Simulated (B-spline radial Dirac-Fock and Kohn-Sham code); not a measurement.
## Subshell photoionisation cross sections of Hs⁺ against photon energy

System: the Hs⁺ ion, [Rn] 5f14 6d5 7s2 (predicted ground configuration).

Model: Dirac-Hartree-Slater photoionisation with all multipoles and Dirac-Fock thresholds. Program: a B-spline atomic structure program. Values are in kb per electron; a dash marks an energy below the computed threshold.

```csv
hν (eV),2s,3d5/2,4p3/2,4f7/2,6d5/2
28.5,–,–,–,–,5130
39.6,–,–,–,–,2080
56.7,–,–,–,–,700
64.2,–,–,–,–,470
64.9,–,–,–,–,453
182,–,–,–,–,11.9
340,–,–,–,–,4.65
360,–,–,–,–,4.55
386,–,–,–,–,4.43
692,–,–,–,–,3.24
943,–,–,–,220,2.43
1000,–,–,–,261,2.28
1280,–,–,–,150,1.68
1400,–,–,–,123,1.48
4160,–,–,8.03,5.52,0.209
4400,–,–,7.30,4.58,0.185
5630,–,23.8,4.74,1.98,0.105
8110,–,9.56,2.37,0.531,0.0426
17700,–,0.825,0.439,0.0249,0.00468
18400,–,0.725,0.401,0.0212,0.00416
26200,–,0.217,0.171,0.00480,0.00136
27300,–,0.188,0.155,0.00402,0.00119
86600,0.216,0.00281,0.00687,2.48e-05,2.12e-05
153000,0.0619,0.000340,0.00131,2.03e-06,2.68e-06
```

At 153000 eV the multipoles beyond E1 give 11.1 % of 2s, 66.3 % of 3d5/2, 42.4 % of 4p3/2, 80.2 % of 4f7/2, 65.4 % of 6d5/2.

Run: 14 s of CPU time on 1 thread of Neoverse-N1 (shared host), peak memory 0.55 GiB.
